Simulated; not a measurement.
All-electron atom: Fm2+ in [Rn] 5f12 (the NIST ground configuration). All-electron calculation, scalar-relativistic Kohn-Sham, RPBE, spin-polarised, spherical densities, finite nucleus; open shells are filled with parallel spins first (spin-orbit coupling, left out, can overturn this in heavy ions); Fermi nuclear charge, rms radius 5.89 fm (estimated from 0.836 A^(1/3) + 0.57 fm). Program: a radial shooting solver on a logarithmic mesh with Libxc functionals.

Local quantities along the radius. ELF = 1/(1 + alpha^2) is the electron localisation function; alpha = (tau - tau_W)/tau_unif compares the Pauli kinetic energy density with that of the uniform gas (summed over spins). tau is taken from the large components.

```
   r/bohr * ELF (the largest magnitude, 1, reaches the edge; | marks zero)
0.0008041 |                                                      *
0.0009436 |                                                      *
 0.001099 |                                                      *
 0.001289 |                                                      *
 0.001513 |                                                      *
 0.001761 |                                                      *
 0.002067 |                                                      *
 0.002425 |                                                      *
 0.002846 |                                                      *
 0.003313 |                                                      *
 0.003888 |                                                      *
 0.004563 |                                                     *
 0.005312 |                                                     *
 0.006234 |                                                    *
 0.007315 |                                                  *
 0.008516 |                                               *
 0.009994 |                                        *
  0.01173 |                              *
  0.01365 |                      *
  0.01602 |                  *
   0.0188 |                  *
  0.02189 |                       *
  0.02569 |                               *
  0.03014 |                                      *
  0.03509 |                                        *
  0.04118 |                                       *
  0.04833 |                                *
  0.05626 |                       *
  0.06602 |                  *
  0.07748 |                      *
  0.09092 |                               *
   0.1058 |                                     *
   0.1242 |                                    *
   0.1458 |                          *
   0.1697 |                 *
   0.1991 |                    *
   0.2337 |                                *
    0.272 |                                      *
   0.3192 |                                    *
   0.3746 |                         *
   0.4361 |               *
   0.5118 |                     *
   0.6006 |                                *
   0.6992 |                                  *
   0.8206 |                             *
   0.9629 |                        *
    1.121 |                        *
    1.315 |                          *
    1.544 |                            *
    1.797 |                          *
    2.109 |                   *
    2.475 |         *
    2.904 |  *
    3.381 |*
    3.968 *
    4.656 *
    5.421 *
    6.361 *
```

On this mesh the ELF has minima near r = 0.016, 0.066, 0.17, 0.44, 1.1 bohr, which separate the shells, and maxima near 0.035 (0.75), 0.11 (0.69), 0.27 (0.71), 0.70 (0.63), 1.5 (0.53).

The run behind this needed 0.46 s on one thread (processor not recorded).
